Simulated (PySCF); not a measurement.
PySCF was given this input:
```python
from pyscf import gto, scf, cc

mol = gto.Mole()
mol.atom = '''
    Si   -0.435550   -0.508334   -0.302388
    Cl   -1.291299    0.944925    0.813266
    C     1.425747   -0.421206   -0.037331
    C     2.334995   -0.498593   -0.996920
    H    -0.779002   -0.273405   -1.702002
    H    -0.960636   -1.792315    0.161963
    H     1.771629   -0.298140    0.983476
    H     3.394583   -0.445457   -0.798104
    H     2.058745   -0.618948   -2.031918
'''
mol.basis = 'cc-pvdz'
mol.charge = 0
mol.spin = 0
mol.verbose = 4
mol.max_memory = 1800
mol.build()

mf = scf.RHF(mol)
mf.kernel()

mycc = cc.CCSD(mf, frozen=12)
mycc.kernel()
et = mycc.ccsd_t()
print('E(CCSD(T)) = %.10f' % (mycc.e_tot + et))
```

Problem. What total energy does CCSD(T)/cc-pVDZ (PySCF) give?

Solution. -827.6793 Eh

Problem. Predict the nuclear repulsion energy from CCSD(T)/cc-pVDZ.

Solution. 194.8811 Eh

Problem. What is the computed SCF-reference dipole moment (CCSD(T)/cc-pVDZ)?

Solution. 2.02 D

Problem. What MP2 correlation energy does CCSD(T)/cc-pVDZ give?

Solution. -0.4968 Eh

Problem. What is the computed number of basis functions (CCSD(T)/cc-pVDZ)?

Solution. 89

Problem. What is the computed T1 diagnostic (CCSD(T)/cc-pVDZ)?

Solution. 0.010

Problem. Roughly what does it cost on one core?

Solution. about 19 core-seconds (a rough figure).
